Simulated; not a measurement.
Program: an electronic-structure code. Geometries: PBE0-D4/def2-TZVP. ΔE: electronic, gas phase. CCSD(T)/CBS adds triple-zeta CCSD(T) − MP2 to the extrapolated MP2 energy (def2 sets, frozen cores). DFT in def2-TZVPP.

`C[SiH]([AlH2])Cl` → `[CH3][Al]([SiH3])[Cl]`  (isomerisation)

| level | ΔE (kcal/mol) |
| --- | --- |
| RPA@PBE/def2-TZVPP | -21.0 |
| CCSD(T)/def2-SVP | -24.4 |

What does CCSD(T)/CBS give? (Best estimate.)

Computed: -21.5 kcal/mol. The listed levels differ from it by 0.5, -2.9 kcal/mol.

Largest T1 diagnostic among the species: 0.011.

At CCSD(T), def2-SVP lies −2.8 kcal/mol from the extrapolated value and def2-TZVPP −0.5 kcal/mol. In def2-TZVPP, CCSD(T) changes the Hartree–Fock value by −1.0 kcal/mol (the triples alone add −0.1 kcal/mol) and MP2 changes it by −0.7 kcal/mol.

CCSD(T)/CBS has its own doubt, a few kJ/mol and more with outer-core shells, so smaller differences from it don't rank the levels.

Wall-clock times of runs on species here: CCSD(T)/def2-TZVPP single point (2 runs), 37 s to 7.4 min each. They ran on 2 threads of Arm Neoverse V1 (where recorded). Some shared hosts; development build.
